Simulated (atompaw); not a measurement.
**Ge: PAW (atompaw) pseudisation with LDA (PW92), scalar-relativistic reference atom.**

atompaw 4.2.0.5 was run on this input:

```
Ge 32
LDA-PW scalarrelativistic loggrid 1500 logderivrange -3 5 201
4 4 3 0 0 0
4 1 1.5
0 0 0
c
c
c
v
c
c
v
c
2
2.20 1.70 1.50 1.95
y
4.1
n
y
4.25
n
y
0.4
y
2
n
custom rrkj vanderbiltortho sinc
3 0 ultrasoft
2.20
2.20
2.20
2.20
2.20
2.20
PWSCFOUT
UPFDX 0.0125d0 UPFXMIN -7.d0 UPFZMESH 32.d0
END
```

Command:

```bash
atompaw < Ge.input > Ge.log
```

The program printed (summary file):

```
Completed calculations for Ge (AE)

 Exchange-correlation type: LDA, Perdew-Wang correlation

 Radial integration grid is logarithmic
 r0 =   2.6318935E-04 h =   8.4220592E-03   n =      1500 rmax =   8.0000000E+01

 Scalar relativistic calculation

 AEatom converged in  29 iterations
   nz     =  32.00
   delta  =       8.215755144647E-17

 All Electron Orbital energies:
  n  l      occupancy      energy
  1  0      2.0000000E+00 -8.0447578E+02
  2  0      2.0000000E+00 -1.0096601E+02
  3  0      2.0000000E+00 -1.2641947E+01
  4  0      2.0000000E+00 -1.1645038E+00
  2  1      6.0000000E+00 -8.8369175E+01
  3  1      6.0000000E+00 -8.7940481E+00
  4  1      1.5000000E+00 -5.5628943E-01
  3  2      1.0000000E+01 -2.4853085E+00

 Total energy
   Total                    :    -4191.58686621814468

 ---
 Completed calculations for Ge (SC)

 Exchange-correlation type: LDA, Perdew-Wang correlation

 Radial integration grid is logarithmic
 r0 =   2.6318935E-04 h =   8.4220592E-03   n =      1500 rmax =   8.0000000E+01

 Scalar relativistic calculation

 SCatom converged in   1 iterations
   nz     =  32.00
   delta  =       6.909022663030E-17

 Valence Electron Orbital energies:
  n  l      occupancy      energy
   4  0      2.0000000E+00 -1.1645038E+00
   4  1      1.5000000E+00 -5.5628943E-01

 Total energy
   Total                    :    -4191.58686621724337
   Valence                  :     -157.59575406246475

 PAW parameters:
       lmax =            2
         rc =    2.2124793265498206
        irc =         1074
   rc_shape =    1.7040272649329051
    rc_vloc =    1.5017674921216764
    rc_core =    1.9498780795435136
   Vloc: Non norm-conserving form with l= 3;e=   0.0000E+00
   Projector type: RRKJ pseudization + Vanderbilt ortho.
   Sinc^2 compensation charge shape zeroed at   1.7040E+00

 Number of basis functions     6
 No.   n  nodes  l      Energy         Cp coeff         Occ
  1    4    3    0   -0.1164504E+01  0.1866194E+01  0.2000000E+01
  2  999    4    0    0.4100000E+01  0.1206109E+01  0.0000000E+00
  3    4    2    1   -0.5562894E+00  0.1235256E+02  0.1500000E+01
  4  999    3    1    0.4250000E+01  0.8447202E+00  0.0000000E+00
  5  999    1    2    0.4000000E+00  0.6781009E+02  0.0000000E+00
  6  999    2    2    0.2000000E+01  0.2061063E+02  0.0000000E+00

 Eigenvalues of overlap operator (in the basis of projectors):
    1        4.00623176E-01
    2        5.71274284E-01
    3        6.88001941E-01
    4        6.82008046E+00
    5        1.30211800E+01
    6        6.01579056E+02

 Orbital leakage outside PAW augmentation regions
   orb  is_core?  %out_of_sphere
   1 0    T           0.00
   2 0    T           0.00
   3 0    T           0.00
   4 0    F          36.95
   2 1    T           0.00
   3 1    T           0.01
   4 1    F          62.18
   3 2    T           0.59

 Summary of PAW energies
   Total valence energy     :   -157.59576294207810
   Smooth energy            :      7.76994072228038
   One center               :   -165.36570366435848
   Smooth kinetic           :      2.88862097048325
   Vloc energy              :     -2.06612710916437
   Smooth exch-corr         :     -3.77638964143599
   One-center xc            :   -149.04186037406518
```

The run took about 2.2 s on one core of a shared server CPU.
